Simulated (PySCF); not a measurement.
Job file and geometry (Å, from GFN2-xTB) of an NMR shielding run on `C=CCOC(=S)O[SiH3]`, C$_{4}$H$_{8}$O$_{2}$SSi, PySCF, GIAO PBE0/pcSseg-1 NMR shielding, non-relativistic, gas phase; density fitting, a coarse starting grid and PySCF grid level 2 are the driver's defaults:

```
$ OMP_NUM_THREADS=1 python probes_run.py task.json out

{"job": {"kind": "nmr", "xc": "PBE0", "basis": "pcSseg-1"}, "charge": 0, "multiplicity": 1}
C      2.732415     1.416473    -0.180266
C      1.778588     0.734632     0.423468
C      1.156701    -0.505333    -0.133370
O     -0.259384    -0.389199    -0.007340
C     -1.016799    -1.425714    -0.359167
S     -0.446990    -2.841640    -0.916613
O     -2.291120    -1.191902    -0.206750
Si    -2.933369     0.220975     0.393786
H      3.125052     1.116783    -1.137693
H      3.167727     2.294174     0.264315
H      1.385275     1.042942     1.381650
H      1.417613    -0.654313    -1.187021
H      1.486593    -1.392982     0.425099
H     -2.454667     0.398219     1.761029
H     -4.334707    -0.145121     0.284263
H     -2.520527     1.330950    -0.457752
```

Task: What does the program print?

Result: 
```
coarse grid: 14728 points
cycle   1  E = -994.4936979758  dE =  1.252e+00  |g| = 7.895e-01  |ddm| = 3.678e+00
cycle   2  E = -994.3628877293  dE =  1.308e-01  |g| = 1.154e+00  |ddm| = 1.318e+00
cycle   3  E = -994.6142685716  dE = -2.514e-01  |g| = 1.290e-01  |ddm| = 8.343e-01
cycle   4  E = -994.6170609090  dE = -2.792e-03  |g| = 7.090e-02  |ddm| = 1.736e-01
cycle   5  E = -994.6181101877  dE = -1.049e-03  |g| = 2.027e-02  |ddm| = 7.690e-02
cycle   6  E = -994.6182042479  dE = -9.406e-05  |g| = 2.841e-03  |ddm| = 2.084e-02
cycle   7  E = -994.6182053773  dE = -1.129e-06  |g| = 1.741e-03  |ddm| = 3.424e-03
final grid: 133896 points
cycle   8  E = -994.6880176487  dE = -2.530e-05  |g| = 1.213e-02  |ddm| = 2.813e-02
cycle   9  E = -994.6879956451  dE =  2.200e-05  |g| = 1.662e-02  |ddm| = 1.711e-02
cycle  10  E = -994.6880438881  dE = -4.824e-05  |g| = 1.582e-03  |ddm| = 9.667e-03
cycle  11  E = -994.6880444402  dE = -5.521e-07  |g| = 3.035e-04  |ddm| = 1.679e-03
cycle  12  E = -994.6880444592  dE = -1.897e-08  |g| = 1.698e-04  |ddm| = 5.245e-04
cycle  13  E = -994.6880444666  dE = -7.402e-09  |g| = 2.462e-05  |ddm| = 1.704e-04
cycle  14  E = -994.6880444667  dE = -1.021e-10  |g| = 1.060e-05  |ddm| = 2.531e-05
converged SCF energy = -994.6880444667

GIAO shielding tensors (ppm)
atom      isotropic    diamagn.    paramagn.     s11        s22        s33       span
  0 C       61.278     253.182    -191.903    -53.759     73.073    164.522    218.281
  1 C       45.538     256.324    -210.787    -73.919     54.285    156.247    230.166
  2 C      107.431     244.720    -137.290     84.521    100.249    137.522     53.001
  3 O       95.670     406.970    -311.300   -112.535    174.434    225.111    337.645
  4 C      -10.270     253.220    -263.490   -155.209     54.366     70.034    225.243
  5 S      320.341    1056.985    -736.644     90.918    199.371    670.733    579.815
  6 O      154.883     393.617    -238.733     23.611    201.302    239.737    216.127
  7 Si     387.822     880.171    -492.349    359.461    361.269    442.734     83.272
  8 H       25.980      30.558      -4.578     22.524     25.422     29.993      7.469
  9 H       26.092      28.545      -2.454     23.118     25.288     29.869      6.751
 10 H       25.317      32.468      -7.151     23.430     23.977     28.545      5.115
 11 H       27.076      31.667      -4.591     22.859     26.669     31.700      8.841
 12 H       26.507      30.116      -3.609     22.429     27.352     29.740      7.311
 13 H       26.840      30.563      -3.723     23.606     25.686     31.228      7.622
 14 H       27.063      28.615      -1.552     23.158     25.805     32.226      9.069
 15 H       26.814      30.820      -4.006     23.564     25.890     30.990      7.426
```

Task: Turn these shieldings into chemical shifts. Shifts are taken against calculated references (same method and geometry level): 13C (σref 186.93), 29Si (σref 349.16), 1H (σref 31.72) against TMS; 17O (σref 336.08) against H2O; 33S (σref 503.73) against CS2.

Result: Averaging equivalent atoms: C 4: 197.2; C 1: 141.4; C 0: 125.6; C 2: 79.5; O 3: 240.4; O 6: 181.2; S 5: 183; Si 7: -38.7; H 10: 6.40; H 8: 5.74; H 9: 5.63; H 11/12: 4.93; H 13/14/15: 4.81 ppm. Experimental scales use liquid or dissolved standards, which lie at an offset from isolated H2O (liquid H2O: subtract about 36 ppm).

Size and cost of the density-fitted run: 190 basis functions, 25 s wall time on 1 thread of an Arm Neoverse V2, shared host; peak memory 0.84 GiB.
